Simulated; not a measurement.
A made-up structure of CClFI (charge +1), singlet:

| atom | x (Å) | y (Å) | z (Å) |
| --- | --- | --- | --- |
| F1 | 1.3845 | 0.3042 | 0.5997 |
| C2 | 0.1078 | -0.0441 | 0.0805 |
| Cl3 | -0.5415 | -1.6894 | 0.5485 |
| I4 | -0.9508 | 1.4292 | -1.2287 |

It is relaxed with PBE-D4/def2-SVP and then PBE0-D4/def2-TZVP. Atoms count as bonded within 1.22 times the sum of their covalent radii (H–H: 0.88 Å). The end point is not checked to be a true minimum.

Problem. Does its bonding change? (A judgement: the text doesn't fix the answer.)

Solution. By the calculation: No: no bond forms or breaks.

Where it ends: The first stage lowers the energy by 1.19 eV in 6 steps. It ends as CClFI ([F][C]([Cl])[I]), total charge +1:
```
atom    x (Å)    y (Å)    z (Å)
  F1   1.2362   0.2716   0.5355
  C2   0.0963  -0.0394   0.0719
 Cl3  -0.4836  -1.5083   0.4897
  I4  -0.8489   1.2761  -1.0971
```

Labels in which every atom is bracketed show which atoms are joined, not bond orders.

For scale, one of the runs: PBE0-D4/def2-TZVP relaxation, 149 basis functions, launched by `dft run in.yaml --threads 2 --pin off --events-out ev --progress --plain --max-ram 4352MiB`. Hardware: 2 CPU threads of an Arm Neoverse V1, shared host. Wall time about 26 s.
